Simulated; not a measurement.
A nudged elastic band was laid between two geometries of BFH3N + H3N (10 atoms, charge 0, multiplicity 1).

Level of theory: RKS B3LYP-D4/6-31G* in the program.

- movable images: 5
- climbing image: yes
- spring: 5.0 eV/Å²
- optimiser: quadratic models (default)
- start path: through a guess of the saddle point
- force threshold: 0.03 eV/Å
- iteration limit: 60
- end points: relaxed

First end point:

```xyz
10
Properties=species:S:1:pos:R:3
B -0.112 -0.348 -0.145
H -0.089 -0.957 0.883
F 1.020 0.227 -0.591
N -1.282 -0.236 -0.900
H -2.149 -0.674 -0.628
H -1.320 0.249 -1.787
N -0.202 2.504 1.272
H -1.041 2.204 0.775
H 0.579 2.216 0.686
H -0.151 1.923 2.108
```

Last end point:

```xyz
10
Properties=species:S:1:pos:R:3
B -0.100 0.713 -0.636
H -0.450 -0.089 3.079
F 1.093 0.270 -1.097
N -1.270 0.037 -1.056
H -1.220 -0.775 -1.651
H -2.201 0.262 -0.741
N -0.098 1.825 0.246
H -0.930 2.269 0.602
H 0.757 2.307 0.479
H -0.330 0.288 2.448
```

Problem. Which bonds break or form, and what moves?

Solution. Bonds broken: B1–H2, N7–H10. Bonds formed: B1–N7, H2–H10. BFH3N + H3N becomes BFH4N2 + H2.

Problem. Give the energies along the band, and the barrier.

Solution. The run converged. The highest image is number 3 of 0 to 6, 39.4 kcal/mol above the first end and 53.6 kcal/mol above the last; the last end lies 14.2 kcal/mol below the first. The profile has 2 maxima (images 1, 3) with wells between them (image 2): this band takes more than one step, which may be the mechanism or a detour left from its start path. Neighbouring images differ by up to 2.0 eV, so the band resolves the path poorly. A vibrational analysis at the climbing image gives one clearly imaginary mode, 1625i cm⁻¹: a first-order saddle point. The orbitals stay closed-shell, which can raise the energy where a bond breaks towards radicals; this wasn't checked here.

```tsv
image	path coordinate (Å)	energy (kcal/mol)	B1–H2 (Å)	N7–H10 (Å)	B1–N7 (Å)
0	0.00	0.0	1.19	1.02	3.19
1	1.27	9.8	1.20	1.02	2.67
2	2.54	8.0	1.22	1.02	1.70
3	3.81	39.4	1.51	1.29	1.58
4	4.75	-7.5	2.41	2.15	1.42
5	5.69	-13.7	3.27	2.63	1.42
6	6.62	-14.2	3.82	2.70	1.42
```

Problem. What is the geometry of the highest image?

Solution. 
```xyz
10
Properties=species:S:1:pos:R:3
B -0.157 0.370 0.024
H -0.379 -0.212 1.405
F 1.073 -0.085 -0.339
N -1.274 0.118 -0.862
H -1.285 -0.812 -1.266
H -2.202 0.342 -0.523
N -0.132 1.815 0.666
H -0.844 2.475 0.359
H 0.788 2.246 0.706
H -0.336 0.851 1.503
```

Time of the run: 2.3 min on 2 threads of Arm Neoverse V1, on a shared host, peak memory 0.14 GiB.
